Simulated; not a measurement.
Results of a calculation; reference values are marked as such.
Mn I, 25 electrons, occupied as [Ar] 3d5 4s2.

Level of theory: Dirac Kohn-Sham, LDA (Slater exchange, Perdew-Zunger correlation), spin-unpolarised, spherical densities, finite nucleus; open shells fill j = l - 1/2 first; Fermi nuclear charge, rms radius 3.7057 fm (a radial shooting solver on a logarithmic mesh with Libxc functionals).

Energy parts (Ry):
total: -2312.32667
kinetic: 2340.84713
electron-nucleus: -5528.90283
Hartree: 975.23729
exchange-correlation: -99.50826

Orbitals (lengths in bohr, moments of r in powers of bohr; <r^-3> diverges for s and p1/2):
orbital	occ.	eigenvalue (Ry)	<r>	<r^-3>	<r^2>	<r^4>	small-component weight
1s1/2	2	-471.3600	0.06101	-	0.005005	0.00006440	8.04e-03
2s1/2	2	-54.52951	0.2799	-	0.09263	0.01502	1.46e-03
2p1/2	2	-46.77764	0.2454	-	0.07420	0.01127	1.44e-03
2p3/2	4	-46.01302	0.2484	408.3	0.07586	0.01173	1.42e-03
3s1/2	2	-6.27241	0.8532	-	0.8415	1.155	3.16e-04
3p1/2	2	-4.06369	0.8993	-	0.9557	1.620	2.78e-04
3p3/2	4	-3.96958	0.9086	50.57	0.9756	1.689	2.74e-04
3d3/2	4	-0.51785	1.220	4.090	2.016	12.19	1.65e-04
3d5/2	1	-0.50913	1.227	4.018	2.040	12.52	1.64e-04
4s1/2	2	-0.38848	3.069	-	10.95	206.1	2.94e-05
4p1/2	0	-0.11043	4.372	-	22.84	1005	1.43e-05
4p3/2	0	-0.10727	4.421	1.712	23.35	1051	1.40e-05
5s1/2	0	-0.00256	16.90	-	390.6	482200	1.58e-06

The highest occupied level is 4s1/2 at -5.285 eV. The density falls to 0.001 e/bohr^3 at r = 4.53 bohr. For comparison, the ionisation energy in NIST's Atomic Spectra Database is 7.434 eV (measured). In exact Kohn-Sham theory the highest level is minus the ionisation energy, but local and semilocal functionals leave it too shallow, through self-interaction and a potential that decays too fast; potentials with the right tail come closer. Summed over all electrons, <r^2> = 40.14 bohr^2, which gives a Langevin (diamagnetic) susceptibility term of -31.8 x 10^-6 cm^3/mol. The electron density at the nucleus is 1.309e+04 e/bohr^3.

Beside tabulated values, note that spin-unpolarised runs miss the spin-polarisation part of the exchange energy of open shells.

Timing: the calculation behind this took 0.14 s of wall time on one thread (processor not recorded).
